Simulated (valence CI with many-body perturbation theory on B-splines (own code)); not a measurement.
Mc⁴²⁺: what each term of the Hamiltonian does

Computed by configuration interaction combined with many-body perturbation theory (CI+MBPT): five valence electrons over a frozen Dirac-Fock core [Xe] 4f14, a basis of 7 s, 7 p, 8 d, 6 f, 4 g, 1 h functions for each j, with the one-electron correlation potential Σ1, the two-electron term Σ2, the three-electron term Σ3, Breit, model QED; selected CI, second order for the rest (own B-spline code, finite nucleus).

The last digits are not significant, and no measured levels were compared; by estimate large intervals hold to a few tenths of a per cent, small ones and those within an open d or f shell to about a per cent. The list stops below the first excitations out of the core. Only levels of the ground parity were solved; by the run's estimate the other parity begins above the list, which can be wrong where configurations are misplaced. The start configuration was taken from a lighter ion of the sequence.

Each rung adds one term. CI alone is the Dirac-Coulomb CI over the frozen core; QED comes last and gives the full result, which names the levels. Energies are above (5d3/2^4 5d5/2) J=5/2 on the same rung, in eV.

Levels are named by their leading jj configuration (3d3/2^4 stands for four electrons in 3d with j = 3/2), which in mixed levels can hold well under half, so a name can repeat and another be missing. Letters in brackets count levels of one name in rising energy.

```tsv
Level	CI alone	Σ1	Σ2	Σ3	Breit	QED	Full
(5d3/2^3 5d5/2^2) J=5/2 [a]	41.73	+0.317	+0.295	+0.058	-0.583	+0.093	41.91
(5d3/2^3 5d5/2^2) J=7/2 [a]	45.86	+0.318	+0.106	-0.019	-0.610	+0.093	45.75
(5d3/2^3 5d5/2^2) J=3/2 [a]	46.24	+0.317	+0.257	-0.035	-0.563	+0.092	46.31
(5d3/2^3 5d5/2^2) J=11/2	47.09	+0.320	-0.062	-0.004	-0.689	+0.092	46.75
(5d3/2^3 5d5/2^2) J=9/2	48.61	+0.320	-0.040	-0.043	-0.654	+0.092	48.29
(5d3/2^3 5d5/2^2) J=5/2 [b]	49.69	+0.321	+0.089	-0.079	-0.619	+0.093	49.50
(5d3/2^3 5d5/2^2) J=7/2 [b]	51.20	+0.321	-0.043	-0.112	-0.618	+0.093	50.84
(5d3/2^3 5d5/2^2) J=1/2	51.13	+0.324	+0.121	-0.105	-0.579	+0.094	50.98
(5d3/2^3 5d5/2^2) J=3/2 [b]	57.21	+0.324	+0.202	-0.199	-0.562	+0.094	57.07
(5d3/2^2 5d5/2^3) J=5/2 [a]	86.92	+0.631	+0.592	+0.023	-1.156	+0.184	87.20
(5d3/2^2 5d5/2^3) J=7/2 [a]	90.39	+0.635	+0.386	-0.032	-1.198	+0.185	90.36
(5d3/2^2 5d5/2^3) J=11/2	91.24	+0.637	+0.219	-0.009	-1.274	+0.185	91.00
(5d3/2^2 5d5/2^3) J=9/2 [a]	91.58	+0.636	+0.289	-0.042	-1.234	+0.185	91.41
(5d3/2^2 5d5/2^3) J=1/2 [a]	92.53	+0.636	+0.461	-0.081	-1.146	+0.185	92.58
(5d3/2^2 5d5/2^3) J=13/2	93.63	+0.639	+0.060	-0.033	-1.323	+0.185	93.15
(5d3/2^2 5d5/2^3) J=3/2 [a]	93.15	+0.633	+0.697	-0.099	-1.153	+0.185	93.41
(5d3/2^2 5d5/2^3) J=5/2 [b]	93.69	+0.636	+0.412	-0.100	-1.189	+0.185	93.63
(5d3/2^2 5d5/2^3) J=9/2 [b]	95.93	+0.636	+0.417	-0.105	-1.221	+0.185	95.84
(5d3/2^2 5d5/2^3) J=7/2 [b]	96.75	+0.638	+0.257	-0.151	-1.234	+0.185	96.45
(5d3/2^2 5d5/2^3) J=5/2 [c]	96.80	+0.635	+0.509	-0.151	-1.162	+0.185	96.81
(5d3/2^2 5d5/2^3) J=3/2 [b]	97.09	+0.635	+0.328	-0.205	-1.191	+0.184	96.84
(5d3/2^2 5d5/2^3) J=1/2 [b]	98.98	+0.635	+0.510	-0.226	-1.152	+0.185	98.93
(5d3/2^2 5d5/2^3) J=7/2 [c]	99.56	+0.637	+0.403	-0.206	-1.210	+0.185	99.37
(5d3/2^2 5d5/2^3) J=9/2 [c]	102.64	+0.639	+0.157	-0.215	-1.221	+0.185	102.18
(5d3/2^2 5d5/2^3) J=3/2 [c]	107.00	+0.638	+0.161	-0.320	-1.154	+0.185	106.51
(5d3/2^2 5d5/2^3) J=5/2 [d]	108.69	+0.639	+0.255	-0.333	-1.159	+0.186	108.28
(5d3/2 5d5/2^4) J=5/2	136.16	+0.948	+1.028	-0.104	-1.740	+0.277	136.57
```

The middle columns are the shifts that each term adds.

(1) How does the ionisation energy move along the ladder, and which term matters most?

## Answers

(1) CI alone 1583.5, + Σ1 1585.9, + Σ2 1588.6, + Σ3 1588.6, + Breit 1587.7, + QED 1587.8 eV. The largest step is Σ2, 2.7 eV.

The run behind this took 4.8 min (wall time) on one thread of AMD EPYC 7B13 (Zen 3). The host was shared with other jobs.
